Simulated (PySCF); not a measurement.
Isomers of C4H12O2Si2. Level of theory: PBE0-D3(BJ)/def2-SVP geometry optimisation, gas phase in PySCF 2.14.0. One conformer each; no zero-point energy, no entropy. No frequencies were run at this level. Point groups hold within 0.08 Å.

Question: Rank from lowest to highest electronic energy at this level (kJ/mol).
A. `[SiH3:1][O:2][C@@H:3]1[CH2:4][SiH2:5][CH2:6][CH2:7][O:8]1` with Si1–O2–C3–C4 -174°, O2–C3–C4–Si5 -70°, C3–C4–Si5–C6 -43°, C4–Si5–C6–C7 43°, Si5–C6–C7–O8 -55°
B. `[SiH3:1][O:2][C@H:3]1[CH2:4][O:5][CH2:6][CH2:7][SiH2:8]1` with Si1–O2–C3–C4 152°, O2–C3–C4–O5 -178°, C3–C4–O5–C6 -75°, C4–O5–C6–C7 73°, O5–C6–C7–Si8 -55°

Answer: A (0.0), B (62.4).

```json
{"SMILES": "[SiH3]O[C@@H]1C[SiH2]CCO1", "E (Eh)": "-888.11779", "E rel (kJ/mol)": "0.0", "dipole (D)": "0.38", "point group": "C1", "A, B, C (MHz)": "2526, 960.3, 855.1"}
{"SMILES": "[SiH3]O[C@H]1COCC[SiH2]1", "E (Eh)": "-888.09404", "E rel (kJ/mol)": "62.4", "dipole (D)": "1.13", "point group": "C1", "A, B, C (MHz)": "2909, 819.5, 678.9"}
```

Q: How do the relative energies change in single points at PBE0/pcSseg-1 (no added dispersion term) on the same geometries?

A: 
```
                   SMILES  PBE0-D3(BJ)/def2-SVP (kJ/mol)  PBE0/pcSseg-1 (kJ/mol)  shift
[SiH3]O[C@@H]1C[SiH2]CCO1                            0.0                     0.0    0.0
 [SiH3]O[C@H]1COCC[SiH2]1                           62.4                    60.4   -2.0
```

Each column counts from its own lowest isomer. The order is unchanged; the largest shift is 2.0 kJ/mol.

Wall-clock times with 20 atoms in the input: PBE0/pcSseg-1 NMR shielding (2 runs), 84 to 91 s each; PBE0-D3(BJ)/def2-SVP geometry optimisation (2 runs), 4.4 to 5.3 min each. They ran on one thread of Arm Neoverse N1. This isn't a like-for-like benchmark. The hosts were shared with other jobs.
